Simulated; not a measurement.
`F[SiH2][SiH](Cl)Cl` → `F[SiH2]Cl` + `[SiH]Cl` at 500 K and 1 bar (silylene formation by 1,1-elimination).

Gas-phase electronic energies from the program, PBE0-D4/def2-TZVP geometries. CCSD(T)/CBS is the MP2 limit (def2-TZVPP, def2-QZVPP) plus CCSD(T) − MP2 in def2-TZVPP, frozen cores. This one scheme is used for every species. Each species was taken in one conformer, which may not be the lowest.

```json
{"species": "`F[SiH2][SiH](Cl)Cl`", "CCSD(T)/CBS energy (Eh)": "-1599.46845", "H − E (kJ/mol)": "133.3", "S (J/(mol·K))": "442.0"}
{"species": "`F[SiH2]Cl`", "CCSD(T)/CBS energy (Eh)": "-849.96195", "H − E (kJ/mol)": "83.3", "S (J/(mol·K))": "315.2"}
{"species": "`[SiH]Cl`", "CCSD(T)/CBS energy (Eh)": "-749.43948", "H − E (kJ/mol)": "39.6", "S (J/(mol·K))": "274.0"}
```

H − E and S are ideal-gas, rigid-rotor, harmonic terms from PBE0-D4/def2-TZVP, for one conformer and one mirror image of each species. 1 Eh = 2625.50 kJ/mol, R = 8.31446 J/(mol·K).

Q: By hand: ΔE, ΔH, ΔS and ΔG.

A: ΔE = (-849.96195) + (-749.43948) − (-1599.46845) = 0.06702 Eh = 176.0 kJ/mol. Δ(H − E) = 83.3 + 39.6 − 133.3 = -10.4, so ΔH = 165.6 kJ/mol. ΔS = 315.2 + 274.0 − 442.0 = 147.2 J/(mol·K). ΔG = 165.6 − 500 × (147.2)/1000 = 92.0 kJ/mol.

Q: By hand: the equilibrium constant, and the temperature at which ΔG would vanish if ΔH and ΔS stayed fixed.

A: log₁₀ K = −ΔG/(RT ln 10) = -9.6. ΔG = 0 at ΔH/ΔS = 1125 K.

The number of gas molecules changes by +1, which sets the sign of ΔS. A doubt of 5 kJ/mol in ΔE shifts log₁₀ K by 0.5 here. Other conformers and mirror images would add mixing entropy, several J/(mol·K) or more a flexible species. Modes under 60 cm⁻¹, often nearly free rotors, make the harmonic entropy too high. These are equilibria of isolated gas molecules and say nothing of rates. Largest T1 diagnostic: 0.013 (customary marks: 0.02 for closed shells, 0.045 for open ones).

Wall-clock times of runs on species here (3 to 8 atoms): PBE0-D4/def2-TZVPP single point (3 runs), 0.91 to 2.6 s each on 2 to 4 threads; PBE0-D4/def2-TZVP relaxation (3 runs), 5.5 to 28 s each on 2 to 4 threads; MP2/def2-QZVPP single point, 13 s on 4 threads; PBE0-D4/def2-TZVP vibrational analysis (3 runs), 11 to 92 s each on 2 to 4 threads. They ran on AMD EPYC 7R13 or Intel Xeon at 2.6 GHz (where recorded). Some hosts were shared, so the times are rough. The program was a development build.
